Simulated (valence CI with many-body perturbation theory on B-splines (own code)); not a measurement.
# Energy levels of Cf XXVII

Calculated by configuration interaction combined with many-body perturbation theory (CI+MBPT): four valence electrons over a frozen Dirac-Fock core [Xe] 4f14, radial functions for each j: 9 s, 9 p, 10 d, 8 f, 5 g, 3 h, 1 i, with the one-electron correlation potential Σ1, the two-electron term Σ2, the three-electron term Σ3, Breit, model QED; selected CI, second order for the rest (own B-spline code, finite nucleus).

No measured spectrum was set against this ion. As an estimate, large intervals hold to a few tenths of a per cent, small ones and those within an open d or f shell to about a per cent. Only levels of the ground parity were solved; by the run's estimate the other parity begins above the list, which can be wrong where configurations are misplaced.

Levels 1 to 34 of 34, with energies above the lowest level, (5d3/2^4) J=0. "Leading %" is the weight of the configuration and term that name the level; weights of strongly mixed levels are sums over their largest components and can fall short. In the jj column 3d3/2^4 stands for four electrons in 3d with j = 3/2. Lifetimes count E1, E2, E3, M1 and M2 decay at the calculated energies, and are blank where another channel may lead or the interval is too uncertain; long ones can be off by a factor of two.

| No. | Configuration | Term | J | E (eV) | Leading % | Second component | g | Lifetime | Leading jj |
| --- | --- | --- | --- | --- | --- | --- | --- | --- | --- |
| 1 | 5d4 | 3P | 0 | 0.000 | 60 | 27 % 5d4 5D |  |  | 5d3/2^4 (98 %) |
| 2 | 5d4 | 5D | 1 | 14.015 | 58 | 42 % 5d4 3P | 1.499 | 27.6 μs | 5d3/2^3 5d5/2 (99 %) |
| 3 | 5d4 | 3F | 4 | 17.264 | 28 | 24 % 5d4 3H | 1.069 |  | 5d3/2^3 5d5/2 (98 %) |
| 4 | 5d4 | 5D | 2 | 17.655 | 35 | 18 % 5d4 3D | 1.214 | 2.07 ms | 5d3/2^3 5d5/2 (94 %) |
| 5 | 5d4 | 3F | 3 | 18.486 | 30 | 20 % 5d4 3G | 1.125 | 86.3 ms | 5d3/2^3 5d5/2 (96 %) |
| 6 | 5d4 | 5D | 0 | 30.335 | 66 | 22 % 5d4 1S |  | 10.8 μs | 5d3/2^2 5d5/2^2 (98 %) |
| 7 | 5d4 | 5D | 2 | 30.458 | 52 | 15 % 5d4 3F | 1.284 | 15.5 μs | 5d3/2^2 5d5/2^2 (95 %) |
| 8 | 5d4 | 3H | 4 | 31.216 | 40 | 36 % 5d4 5D | 1.150 | 27.1 μs | 5d3/2^2 5d5/2^2 (98 %) |
| 9 | 5d4 | 5D | 3 | 31.465 | 49 | 31 % 5d4 3G | 1.182 | 27.2 μs | 5d3/2^2 5d5/2^2 (94 %) |
| 10 | 5d4 | 3H | 5 | 32.707 | 67 | 33 % 5d4 3G | 1.086 | 52.8 μs | 5d3/2^2 5d5/2^2 (100 %) |
| 11 | 5d4 | 3D | 1 | 33.584 | 42 | 41 % 5d4 3P | 1.079 | 26.6 μs | 5d3/2^2 5d5/2^2 (97 %) |
| 12 | 5d4 | 1I | 6 | 33.660 | 53 | 47 % 5d4 3H | 1.076 | 50.9 ms | 5d3/2^2 5d5/2^2 (99 %) |
| 13 | 5d4 | 3F | 3 | 34.497 | 45 | 23 % 5d4 3D | 1.072 | 39.3 μs | 5d3/2^2 5d5/2^2 (98 %) |
| 14 | 5d4 | 3G | 4 | 34.802 | 54 | 39 % 5d4 1G | 1.036 | 123 μs | 5d3/2^2 5d5/2^2 (98 %) |
| 15 | 5d4 | 3F | 2 | 35.026 | 33 | 29 % 5d4 3D | 1.080 | 84.8 μs | 5d3/2^2 5d5/2^2 (98 %) |
| 16 | 5d4 | 3F | 2 | 38.118 | 51 | 29 % 5d4 3P | 0.983 | 20.1 μs | 5d3/2^2 5d5/2^2 (97 %) |
| 17 | 5d4 | 3F | 4 | 39.203 | 65 | 27 % 5d4 1G | 1.189 | 72.0 μs | 5d3/2^2 5d5/2^2 (97 %) |
| 18 | 5d4 | 1D | 2 | 42.095 | 43 | 29 % 5d4 3P | 1.120 | 257 μs | 5d3/2^2 5d5/2^2 (94 %) |
| 19 | 5d4 | 3P | 0 | 45.831 | 56 | 44 % 5d4 1S |  | 47.4 μs | 5d3/2^2 5d5/2^2 (85 %) |
| 20 | 5d4 | 5D | 4 | 47.667 | 38 | 23 % 5d4 3H | 1.170 | 12.2 μs | 5d3/2 5d5/2^3 (96 %) |
| 21 | 5d4 | 3F | 3 | 47.876 | 42 | 30 % 5d4 5D | 1.206 | 10.8 μs | 5d3/2 5d5/2^3 (97 %) |
| 22 | 5d4 | 3D | 1 | 49.084 | 49 | 28 % 5d4 3P | 1.002 | 8.62 μs | 5d3/2 5d5/2^3 (97 %) |
| 23 | 5d4 | 3G | 5 | 49.567 | 67 | 33 % 5d4 3H | 1.143 | 21.9 μs | 5d3/2 5d5/2^3 (100 %) |
| 24 | 5d4 | 3H | 6 | 49.889 | 53 | 47 % 5d4 1I | 1.086 | 25.8 μs | 5d3/2 5d5/2^3 (99 %) |
| 25 | 5d4 | 3F | 2 | 51.355 | 46 | 38 % 5d4 3P | 1.065 | 13.4 μs | 5d3/2 5d5/2^3 (96 %) |
| 26 | 5d4 | 3D | 3 | 51.909 | 36 | 31 % 5d4 1F | 1.091 | 18.0 μs | 5d3/2 5d5/2^3 (98 %) |
| 27 | 5d4 | 1S | 0 | 53.753 | 75 | 20 % 5d4 3P |  | 23.3 μs | 5d3/2 5d5/2^3 (82 %) |
| 28 | 5d4 | 3P | 1 | 55.177 | 88 | 9 % 5d4 3D | 1.413 | 14.9 μs | 5d3/2 5d5/2^3 (98 %) |
| 29 | 5d4 | 3F | 3 | 55.306 | 64 | 32 % 5d4 1F | 1.062 | 21.3 μs | 5d3/2 5d5/2^3 (99 %) |
| 30 | 5d4 | 1G | 4 | 55.703 | 65 | 23 % 5d4 3F | 1.053 | 18.1 μs | 5d3/2 5d5/2^3 (97 %) |
| 31 | 5d4 | 1D | 2 | 56.410 | 60 | 26 % 5d4 3P | 1.123 | 20.3 μs | 5d3/2 5d5/2^3 (91 %) |
| 32 | 5d4 | 3F | 4 | 66.502 | 46 | 21 % 5d4 1G | 1.168 | 8.28 μs | 5d5/2^4 (98 %) |
| 33 | 5d4 | 1D | 2 | 68.770 | 33 | 25 % 5d4 3D | 1.114 | 8.07 μs | 5d5/2^4 (95 %) |
| 34 | 5d4 | 3P | 0 | 74.830 | 53 | 44 % 5d4 1S |  | 6.42 μs | 5d5/2^4 (93 %) |

The ionisation energy to 5d3 4F_3/2 of the next ion comes out as 746.31 eV (NIST: 744 ± 4 eV (theoretical)). All 34 levels together are meant to be complete up to 77.824 eV.

Timing: the run behind this took 2.1 min (wall time) on one thread of Arm Neoverse V2. The host was shared with other jobs.
